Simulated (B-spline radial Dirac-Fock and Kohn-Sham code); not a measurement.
**Form factor and incoherent scattering function of Bk²⁰⁺**

System: Bk²⁰⁺, configuration [Xe] 4f14 5d9.

Method: Dirac-Fock orbitals of the configuration average with a finite nucleus. Computed with a radial atomic solver. f₀ is the Fourier transform of the spherical electron density, S the Waller-Hartree incoherent function, and s = sin θ/λ. The electron scattering factor follows from the Mott-Bethe formula f_e = 0.023934 Å⁻¹·(Z − f₀)/s².

```
s (Å⁻¹)      f₀       S  f_e (Å)
      0  77.000   0.000        –
   0.08  76.384   0.505   77.099
    0.1  76.041   0.782   50.163
   0.13  75.394   1.299   30.599
   0.16  74.593   1.926   20.949
    0.2  73.306   2.907   14.177
   0.24  71.794   4.018   10.474
    0.3  69.177   5.850    7.399
   0.37  65.737   8.110    5.466
   0.46  60.990  11.035    4.073
   0.56  55.688  14.192    3.153
    0.7  48.850  18.423    2.352
   0.86  42.357  23.003    1.768
   1.07  35.853  28.395    1.278
   1.32  30.022  33.629    0.920
   1.63  24.326  38.723    0.655
   2.01  19.173  43.896    0.461
   2.48  15.361  49.379    0.318
   3.07  12.792  54.976    0.214
   3.79  10.412  59.826    0.144
   4.68   7.831  63.746    0.097
   5.78   5.827  67.010    0.065
   7.14   4.700  69.733    0.043
```

f₀ starts at the number of electrons, 77, and has fallen to half at s ≈ 0.98 Å⁻¹. The sum of ⟨r²⟩ over the electrons is 13.17 bohr². For an ion f_e diverges as s goes to zero, because of the net charge.
